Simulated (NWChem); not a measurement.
CH3ClN2OSi; SMILES [Si@@]1(Cl)(N)OC=N1

```xyz
9

N     -1.9554     0.2082    -0.1662
Si    -0.2960    -0.0669    -0.1201
Cl     0.6452     1.7443    -0.0852
N      0.3947    -1.3823    -1.0758
C      0.7390    -1.8455     0.0726
O      0.3727    -1.0956     1.1437
H     -2.3770     1.0968     0.0711
H     -2.6251    -0.5277    -0.3542
H      1.2920    -2.7746     0.2822
```
Atoms are numbered in this order, from 1.

Program: NWChem. Pople sets run with spherical d functions. Coordinates come from a PBE0/def2-SVP optimisation. B3LYP is NWChem's, with the RPA form of VWN correlation. Level: B3LYP/6-31G* with SMD (1 M gas to 1 M solution), gas-phase geometry. Reactions with the solvent are ignored.

```tsv
solvent	dielectric constant	solvation free energy (kcal/mol)	cavity-dispersion-structure term (kcal/mol)	dipole in solution (D)
water	78.4	-8.1	2.8	3.47
N,N-dimethylformamide	37.2	-8.6	1.0	3.51
anisole	4.22	-6.6	0.7	3.33
ethylene glycol	40.2	-6.2	…	3.46
toluene	2.37	-5.3	0.1	3.20
dichloromethane	8.93	-8.2	0.6	3.43
1,4-dioxane	2.21	-4.2	0.9	3.18
```

Question: Some entries are withheld; supply them.

Answer: 
- ethylene glycol, cavity-dispersion-structure term (kcal/mol): 4.5
